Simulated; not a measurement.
One change: `CC[SiH2][SiH3]` becomes `CC[SiH2][AlH2]`.

PBE0-D4/def2-TZVP geometries, multiplicity 1. Each molecule was computed in one conformer, which needn't be the lowest.

| property | `CC[SiH2][SiH3]` |
| --- | --- |
| size of the dipole moment (PBE/def2-TZVPP) / D | 1.09 |
| HOMO–LUMO gap (ωB97M-V/def2-TZVPP) / eV | 11.80 |
| HOMO–LUMO gap (B3LYP/def2-TZVPP) / eV | 7.72 |
| HOMO–LUMO gap (PBE/def2-TZVPP) / eV | 6.16 |
| size of the dipole moment (B3LYP/def2-TZVPP) / D | 1.04 |
| HOMO energy (ωB97M-V/def2-TZVPP) / eV | -10.01 |

(1) Give the same properties after the change, and the shifts. (Best estimate.)

Answers

(1) Computed: 
| property | `CC[SiH2][AlH2]` | shift |
| --- | --- | --- |
| size of the dipole moment (PBE/def2-TZVPP) / D | 1.00 | -0.09 |
| HOMO–LUMO gap (ωB97M-V/def2-TZVPP) / eV | 8.90 | -2.90 |
| HOMO–LUMO gap (B3LYP/def2-TZVPP) / eV | 4.91 | -2.81 |
| HOMO–LUMO gap (PBE/def2-TZVPP) / eV | 3.46 | -2.70 |
| size of the dipole moment (B3LYP/def2-TZVPP) / D | 0.93 | -0.11 |
| HOMO energy (ωB97M-V/def2-TZVPP) / eV | -9.23 | 0.78 |

With PBE0 the HOMO rises by 0.71 eV and the LUMO falls by 2.11 eV, so the gap narrows by about 2.82 eV. PBE moves the HOMO by 0.66 eV and ωB97M-V by 0.78 eV. Dipoles are sizes alone; their direction can turn.

B3LYP here is the variant with VWN-RPA as its local correlation; programs differ in this.

Positive LUMOs are unbound, so they and the gaps depend on the basis.

Wall-clock times of runs on species here (13 to 14 atoms): PBE0-D4/def2-TZVPP single point (2 runs), 3.4 to 3.5 s each; B97M-V/def2-TZVPP single point, 11 s; wB97M-V/def2-TZVPP single point (2 runs), 13 s each; PBE0-D4/def2-TZVP relaxation (2 runs), 21 to 33 s each; PBE0-D4/def2-TZVP vibrational analysis, 3.1 min. They ran on 4 threads of Arm Neoverse V1. The hosts were shared with other jobs. The program was a development build.
